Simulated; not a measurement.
Md, 101 electrons, occupied as [Rn] 5f13 7s1 7p1 (not the ground configuration).

Method: scalar-relativistic Kohn-Sham, LDA (Slater exchange, Perdew-Wang correlation), spin-polarised, spherical densities, finite nucleus; open shells are filled with parallel spins first (spin-orbit coupling, left out, can overturn this in heavy ions); Fermi nuclear charge, rms radius 5.89 fm (estimated from 0.836 A^(1/3) + 0.57 fm); computed with a radial shooting solver on a logarithmic mesh with Libxc functionals.

Energy parts (hartree):
| part | energy |
|---|---|
| total | -35591.3090 |
| kinetic | 43712.3540 |
| electron-nucleus | -91836.3503 |
| Hartree | 13076.7515 |
| exchange-correlation | -544.0642 |

Orbitals (lengths in bohr, moments of r in powers of bohr; <r^-3> diverges for s and p1/2):
orbital	occ.	eigenvalue (hartree)	<r^2>	<r^-3>
1s up	1	-5369.319	0.0001990	-
1s down	1	-5369.318	0.0001990	-
2s up	1	-1041.919	0.002934	-
2s down	1	-1041.919	0.002934	-
2p up	3	-833.9978	0.002775	71400
2p down	3	-833.9972	0.002775	71400
3s up	1	-270.6471	0.01885	-
3s down	1	-270.6418	0.01885	-
3p up	3	-214.1321	0.02107	17970
3p down	3	-214.1265	0.02107	17970
3d up	5	-171.9237	0.01770	1816
3d down	5	-171.9191	0.01770	1817
4s up	1	-72.48818	0.08532	-
4s down	1	-72.48410	0.08532	-
4p up	3	-54.09788	0.1025	4964
4p down	3	-54.09405	0.1025	4964
4d up	5	-38.02656	0.1107	465.4
4d down	5	-38.02234	0.1107	465.4
4f up	7	-21.86506	0.1041	107.7
4f down	7	-21.85937	0.1041	107.7
5s up	1	-16.75451	0.3453	-
5s down	1	-16.73855	0.3451	-
5p up	3	-10.81547	0.4482	1301
5p down	3	-10.79606	0.4480	1302
5d up	5	-5.28042	0.6044	102.5
5d down	5	-5.25863	0.6042	102.6
6s up	1	-2.35684	1.688	-
6s down	1	-2.33725	1.690	-
6p up	3	-1.01490	2.846	186.0
6p down	3	-0.99739	2.833	186.0
5f up	7	-0.28358	1.483	12.25
5f down	6	-0.26170	1.476	12.25
7s up	1	-0.21368	14.85	-
7s down	0	-0.17678	15.13	-
7p up	1	-0.07139	35.33	10.10
7p down	0	-0.04241	45.81	7.519

The highest occupied level is 7p up at -1.943 eV. The configuration is held as typed, so some empty levels lie below it. Spin moment in Bohr magnetons: 3. The density falls to 0.001 e/bohr^3 at r = 5.15 bohr. The spin density at the nucleus is 308.2 e/bohr^3 (1s 0.8, 2s -0.8, 3s -4.4, 4s 3.1, 5s -14.7, 6s 10.1, 7s 314.1). The electron density at the nucleus is 1.489e+07 e/bohr^3 (large components only).

Time and hardware: the run behind this took 0.36 s of wall time on one thread (processor not recorded).
